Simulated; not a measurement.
`B[CH2][Zn][AlH][SiH3]` + `CB[SiH3]` → `[SiH3][BH][AlH][SiH3]` + `B[CH2][Zn][CH3]`  (redistribution)

Computed with an electronic-structure code on PBE0-D4/def2-TZVP structures; ΔE is electronic, products minus reactants. CBS: MP2 limit from def2 TZ/QZ plus the TZ coupled-cluster correction, frozen cores. DFT in def2-TZVPP. Scalar relativity is left out up to krypton. Each species was taken in one conformer, which may not be the lowest.

| level | ΔE (kJ/mol) |
| --- | --- |
| ωB97X-V | 65.1 |
| B2PLYP | 66.8 |
| PBE | 65.3 |
| r2SCAN | 63.6 |
| MP2/def2-TZVPP | 59.1 |
| SCS-MP2/def2-TZVPP | 62.2 |
| CCSD/def2-TZVPP | 64.2 |
| CCSD(T)/def2-TZVPP | 61.9 |

Q: What does CCSD(T)/CBS give? (Best estimate.)

A: Computed: +62.7 kJ/mol. The listed levels differ from it by 2.4, 4.1, 2.6, 0.9, -3.6, -0.5, 1.5, -0.8 kJ/mol.

Largest T1 diagnostic among the species: 0.014.

From PBE to PBE0 (25 % exact exchange), in def2-TZVPP and without D4, ΔE moves by +4.0 kJ/mol. In def2-TZVPP, CCSD(T) changes the Hartree–Fock value by −19.5 kJ/mol (the triples alone add −2.3 kJ/mol) and MP2 changes it by −22.3 kJ/mol.

CCSD(T)/CBS has its own doubt, a few kJ/mol, so smaller differences from it don't rank the levels.

Wall-clock times of runs on species here: PBE0-D4/def2-TZVP vibrational analysis (2 runs), 73 s to 1.8 min each. They ran on 2 threads of AMD EPYC 7R13 (where recorded), plus one NVIDIA H100 GPU for one of the runs. Some shared hosts and GPUs; development build.
